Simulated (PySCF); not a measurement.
Geometries of 3 isomers of C5H6O2, from PySCF, PBE0-D3(BJ)/def2-SVP geometry optimisation, gas phase. One conformer each, no zero-point energy, no frequencies.

**Question.** Which is lowest in electronic energy at this level?
A.
```xyz
13
angstrom
C      3.195    0.496    0.096
C      2.014   -0.022    0.281
C      0.823   -0.547    0.465
C     -0.396    0.064   -0.115
O     -0.447    1.063   -0.783
O     -1.474   -0.666    0.210
C     -2.708   -0.184   -0.285
H      3.597    1.244    0.787
H      3.811    0.204   -0.761
H      0.697   -1.458    1.058
H     -3.478   -0.874    0.080
H     -2.709   -0.162   -1.385
H     -2.906    0.835    0.078
```
B.
```xyz
13
angstrom
O     -2.311    0.202    0.555
C     -1.602    0.454   -0.632
C     -0.126    0.242   -0.502
C      0.833    1.152    0.060
C      2.033    0.509    0.025
O      1.890   -0.718   -0.512
C      0.590   -0.876   -0.824
H     -1.875    0.683    1.266
H     -1.785    1.482   -1.003
H     -2.010   -0.231   -1.389
H      0.650    2.161    0.428
H      3.039    0.789    0.325
H      0.310   -1.828   -1.269
```
C.
```xyz
13
angstrom
C     -2.032    0.054   -0.077
O     -0.948    0.897   -0.349
C      0.266    0.367   -0.142
C      1.485    1.082   -0.366
C      2.478    0.208   -0.044
O      1.974   -0.971    0.354
C      0.620   -0.883    0.298
H     -2.011   -0.848   -0.715
H     -2.040   -0.264    0.982
H     -2.948    0.621   -0.288
H      1.581    2.105   -0.719
H      3.562    0.289   -0.052
H      0.062   -1.766    0.593
```

**Answer.** B. That is `OCc1ccoc1`, 6.0 kcal/mol below the next.

```json
{"SMILES": "OCc1ccoc1", "atoms numbered as above": "[OH:1][CH2:2][c:3]1[cH:4][cH:5][o:6][cH:7]1", "E (Eh)": "-343.92001", "relative (kcal/mol)": "0.0", "relative (kJ/mol)": "0.0", "dipole (D)": "1.57"}
{"SMILES": "COc1ccoc1", "atoms numbered as above": "[CH3:1][O:2][c:3]1[cH:4][cH:5][o:6][cH:7]1", "E (Eh)": "-343.91042", "relative (kcal/mol)": "6.0", "relative (kJ/mol)": "25.2", "dipole (D)": "1.02"}
{"SMILES": "C=C=CC(=O)OC", "atoms numbered as above": "[CH2:1]=[C:2]=[CH:3][C:4](=[O:5])[O:6][CH3:7]", "E (Eh)": "-343.89555", "relative (kcal/mol)": "15.3", "relative (kJ/mol)": "64.2", "dipole (D)": "1.34"}
```

As drawn, the lowest has an aromatic ring and an O–H bond, which the highest lacks; the highest has a C=O bond, cumulated double bonds and a C(=O)–O unit, which the lowest lacks.

Run times: 3 timed runs behind this (PBE0-D3(BJ)/def2-SVP geometry optimisation; inputs of 13 atoms) took 30 to 86 s of wall time each, on one thread (processor not recorded).
